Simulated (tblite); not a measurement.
Parent: `[CH:1]#[C:2][SiH2:3][SH:4]` with C2–Si3–S4–H -59°, C2H4SSi.

Structures optimised with GFN2-xTB, isolated species. One conformer each, not checked by frequencies here.

```json
{"coordinate of the parent": "C1≡C2", "value": "1.203 Å"}
{"coordinate of the parent": "C2–Si3", "value": "1.847 Å"}
{"coordinate of the parent": "Si3–S4", "value": "2.159 Å"}
{"coordinate of the parent": "C1–C2–Si3", "value": "178.2°"}
{"coordinate of the parent": "C2–Si3–S4", "value": "108.3°"}
```

Question: How does the shared frame change in `[CH:1]#[C:2][SiH2:3][S:4][CH:5]1[CH2:6][CH2:7]1` with C2–Si3–S4–C5 56°, Si3–S4–C5–C6 79°, C5H8SSi? Atoms pair as C1 = C1, C2 = C2, Si3 = Si3, S4 = S4 (parent first).

Answer: 
```csv
parent,relative,value in the relative,change
C1≡C2,C1≡C2,1.203 Å,0.000
C2–Si3,C2–Si3,1.848 Å,+0.001
Si3–S4,Si3–S4,2.154 Å,-0.005
C1–C2–Si3,C1–C2–Si3,176.3°,-1.9
C2–Si3–S4,C2–Si3–S4,107.6°,-0.7
```

Of the parent's bonds, Si3–S4 changes most (-0.005 Å). Bonds of the relative outside the shared frame: S4–C5 1.800, C5–C6 1.496, C6–C7 1.498, C5–C7 1.494 Å.

Question: How does the shared frame change in `[CH:1]#[C:2][SiH2:3][S:4][C:5]([CH3:6])([CH3:7])[CH3:8]` with C2–Si3–S4–C5 73°, C6H12SSi? Atoms pair as C1 = C1, C2 = C2, Si3 = Si3, S4 = S4 (parent first).

Answer: 
| parent | relative | value in the relative | change |
| --- | --- | --- | --- |
| C1≡C2 | C1≡C2 | 1.203 Å | 0.000 |
| C2–Si3 | C2–Si3 | 1.850 Å | +0.003 |
| Si3–S4 | Si3–S4 | 2.147 Å | -0.012 |
| C1–C2–Si3 | C1–C2–Si3 | 178.1° | -0.1 |
| C2–Si3–S4 | C2–Si3–S4 | 111.0° | +2.7 |

Of the parent's bonds, Si3–S4 changes most (-0.012 Å). Bonds of the relative outside the shared frame: S4–C5 1.862, C5–C6 1.521, C5–C7 1.525, C5–C8 1.522 Å.

All values are computed, not measured.

Timing: 3 timed runs behind this (GFN2-xTB geometry optimisation; inputs of 8 to 20 atoms) took 0.11 to 0.95 s of wall time each, on one thread of Arm Neoverse N1 or Intel Xeon Platinum 8488C. The hosts were shared with other jobs, which can slow a run.
